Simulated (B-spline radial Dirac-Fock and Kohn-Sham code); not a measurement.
Photoemission from Lv at Ga Kα (9251.7 eV), detector at θ = 90°, φ = 0°

System: the free livermorium atom, [Rn] 5f14 6d10 7s2 7p4 (predicted ground configuration). Model: Dirac-Hartree-Slater photoionisation with a Latter tail; cross sections with all multipoles, angular parameters from the dipole term and its interference with E2. Program: a B-spline atomic structure program. Thresholds are orbital energies of the model. For linearly polarised light dσ/dΩ = σ/(4π) [1 + β P₂(cos θ) + (δ + γ cos²θ) sin θ cos φ], with θ from the polarisation vector and φ the angle between the beam and the projection of the electron momentum on the plane normal to the polarisation. The dipole factor is 1 + βP₂ and the non-dipole term is the rest of the bracket. Open shells are filled statistically over j.

| subshell | threshold (eV) | σ (kb) | β | γ | δ | dipole factor | non-dipole term | dσ/dΩ (kb/sr) |
| --- | --- | --- | --- | --- | --- | --- | --- | --- |
| 3p3/2 | 8162.5 | 29.3 | 0.73 | 0.32 | 0.098 | 0.633 | +0.098 | 1.70 |
| 3d3/2 | 7357.6 | 42.6 | 0.76 | -0.43 | 0.012 | 0.621 | +0.012 | 2.15 |
| 3d5/2 | 6823.8 | 53.2 | 1.12 | -0.28 | 0.034 | 0.442 | +0.034 | 2.01 |
| 4s | 3491.4 | 2.27 | 0.99 | 1.31 | -0.010 | 0.507 | -0.010 | 0.0897 |
| 4p1/2 | 3244.7 | 2.70 | 1.55 | 0.52 | -0.060 | 0.224 | -0.060 | 0.0353 |
| 4p3/2 | 2296.0 | 8.66 | 1.44 | -0.02 | 0.005 | 0.279 | +0.005 | 0.195 |
| 4d3/2 | 1899.3 | 8.83 | 1.32 | 0.21 | 0.099 | 0.339 | +0.099 | 0.308 |
| 4d5/2 | 1751.9 | 11.2 | 1.39 | 0.48 | 0.074 | 0.306 | +0.074 | 0.338 |
| 4f5/2 | 1231.8 | 3.76 | 1.05 | 1.23 | 0.262 | 0.475 | +0.262 | 0.221 |
| 4f7/2 | 1187.6 | 4.41 | 0.99 | 1.29 | 0.267 | 0.504 | +0.267 | 0.270 |
| 5s | 953.0 | 0.787 | 1.09 | 1.00 | -0.017 | 0.453 | -0.017 | 0.0273 |
| 5p1/2 | 838.1 | 0.921 | 1.67 | 0.24 | -0.051 | 0.167 | -0.051 | 0.00850 |
| 5p3/2 | 557.7 | 2.58 | 1.53 | -0.02 | 0.011 | 0.236 | +0.011 | 0.0506 |
| 5d3/2 | 386.5 | 2.26 | 1.40 | 0.34 | 0.097 | 0.299 | +0.097 | 0.0710 |
| 5d5/2 | 347.6 | 2.81 | 1.41 | 0.60 | 0.073 | 0.296 | +0.073 | 0.0824 |
| 5f5/2 | 142.0 | 0.814 | 1.05 | 1.27 | 0.250 | 0.475 | +0.250 | 0.0470 |
| 5f7/2 | 133.0 | 0.947 | 0.98 | 1.34 | 0.256 | 0.508 | +0.256 | 0.0576 |
| 6s | 198.6 | 0.216 | 1.12 | 0.92 | -0.019 | 0.439 | -0.019 | 0.00721 |
| 6p1/2 | 154.0 | 0.234 | 1.69 | 0.19 | -0.048 | 0.155 | -0.048 | 0.00199 |
| 6p3/2 | 88.55 | 0.568 | 1.55 | -0.02 | 0.012 | 0.227 | +0.012 | 0.0108 |
| 6d3/2 | 34.56 | 0.358 | 1.42 | 0.36 | 0.096 | 0.291 | +0.096 | 0.0110 |
| 6d5/2 | 28.50 | 0.423 | 1.41 | 0.63 | 0.072 | 0.294 | +0.072 | 0.0123 |
| 7s | 24.31 | 0.0371 | 1.13 | 0.90 | -0.019 | 0.436 | -0.019 | 0.00123 |
| 7p1/2 | 13.20 | 0.0207 | 1.70 | 0.18 | -0.047 | 0.152 | -0.047 | 0.000174 |
| 7p3/2 | 5.92 | 0.0326 | 1.55 | -0.02 | 0.012 | 0.225 | +0.012 | 0.000615 |

Values without a named source are computed, but for edge energies of neutral atoms, which are taken from tables.
